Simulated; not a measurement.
C30H34, a nanocrystal cut from hexagonal diamond. Total charge 0; singlet. Geometry PBE-D4/def2-SVP; atoms count from 1.

Cartesian coordinates in Å:
```
C -0.834 2.721 1.091
C 0.454 2.489 0.288
C 1.073 1.786 2.680
C 1.583 1.951 1.240
C -0.942 1.981 -1.807
C 0.190 1.473 -0.863
C 1.504 1.214 -1.657
C 2.058 0.586 0.728
C 2.627 0.685 -0.693
C 1.253 0.189 -2.772
C 3.126 -0.704 -1.121
C -1.273 1.388 1.713
C -0.145 0.849 2.666
C -2.678 0.874 -0.374
C -2.128 1.001 -1.805
C -1.574 0.349 0.593
C -0.259 0.122 -0.220
C 0.304 -0.532 2.176
C 0.879 -0.413 0.746
C -1.645 -0.379 -2.286
C -0.525 -0.924 -1.350
C 0.804 -1.133 -2.133
C 1.348 -1.798 0.244
C 1.927 -1.664 -1.169
C -1.989 -1.012 1.226
C -0.856 -1.535 2.182
C -2.255 -2.047 0.123
C -0.962 -2.258 -0.676
C -0.325 -2.904 1.728
C 0.172 -2.783 0.279
H -0.673 3.486 1.877
H -1.631 3.137 0.446
H 0.781 3.445 -0.176
H 0.824 2.766 3.134
H 1.875 1.347 3.311
H 2.444 2.653 1.225
H -1.288 2.988 -1.498
H -0.563 2.108 -2.842
H 1.822 2.181 -2.105
H 2.851 0.200 1.409
H 3.476 1.401 -0.685
H 0.493 0.560 -3.485
H 2.168 0.040 -3.380
H 3.649 -0.662 -2.097
H 3.871 -1.076 -0.385
H -2.210 1.538 2.292
H -0.549 0.746 3.696
H -3.064 1.857 -0.033
H -3.558 0.199 -0.370
H -2.925 1.376 -2.482
H 1.111 -0.909 2.845
H -1.282 -0.305 -3.331
H -2.502 -1.083 -2.324
H 0.610 -1.884 -2.930
H 2.146 -2.165 0.929
H 2.263 -2.666 -1.511
H -2.920 -0.841 1.809
H -1.252 -1.612 3.217
H -3.077 -1.715 -0.538
H -2.607 -3.003 0.560
H -1.140 -3.000 -1.485
H 0.514 -3.215 2.385
H -1.101 -3.690 1.824
H 0.528 -3.772 -0.079
```

Single mean-field runs in def2-SVP are fitted with def2-universal-jkfit.

Q: Estimate the Mulliken populations of the heavy atoms from the PBE0/def2-SVP orbitals of the program.

A: 
```tsv
atom	charge (e)
C1	0.17
C2	-0.06
C3	0.18
C4	-0.07
C5	0.15
C6	-0.22
C7	-0.06
C8	0.05
C9	-0.07
C10	0.17
C11	0.18
C12	-0.06
C13	-0.07
C14	0.15
C15	-0.17
C16	-0.22
C17	-0.14
C18	0.05
C19	-0.33
C20	0.15
C21	-0.22
C22	-0.06
C23	0.05
C24	-0.07
C25	-0.06
C26	-0.07
C27	0.17
C28	-0.06
C29	0.18
C30	-0.07
```
Mulliken values depend strongly on the basis.

Q: And the Mayer bond orders between heavy atoms (over 0.3, the first 40 of 43)?

A: C1–C2 1.08 (1.54 Å); C1–C12 1.08 (1.54 Å); C2–C4 0.96 (1.57 Å); C2–C6 1.01 (1.56 Å); C3–C4 1.09 (1.54 Å); C3–C13 1.09 (1.54 Å); C4–C8 1.03 (1.53 Å); C5–C6 1.00 (1.56 Å); C5–C15 1.06 (1.54 Å); C6–C7 1.01 (1.56 Å); C6–C17 0.96 (1.56 Å); C7–C9 0.96 (1.57 Å); C7–C10 1.08 (1.54 Å); C8–C9 1.03 (1.53 Å); C8–C19 1.01 (1.55 Å); C9–C11 1.09 (1.54 Å); C10–C22 1.08 (1.54 Å); C11–C24 1.09 (1.54 Å); C12–C13 0.96 (1.57 Å); C12–C16 1.01 (1.56 Å); C13–C18 1.03 (1.53 Å); C14–C15 1.06 (1.54 Å); C14–C16 1.00 (1.56 Å); C15–C20 1.06 (1.54 Å); C16–C17 0.96 (1.56 Å); C16–C25 1.01 (1.56 Å); C17–C19 0.81 (1.59 Å); C17–C21 0.96 (1.56 Å); C18–C19 1.01 (1.55 Å); C18–C26 1.03 (1.53 Å); C19–C23 1.01 (1.55 Å); C20–C21 1.00 (1.56 Å); C21–C22 1.01 (1.56 Å); C21–C28 1.01 (1.56 Å); C22–C24 0.96 (1.57 Å); C23–C24 1.03 (1.53 Å); C23–C30 1.03 (1.53 Å); C25–C26 0.96 (1.57 Å); C25–C27 1.08 (1.54 Å); C26–C29 1.09 (1.54 Å).
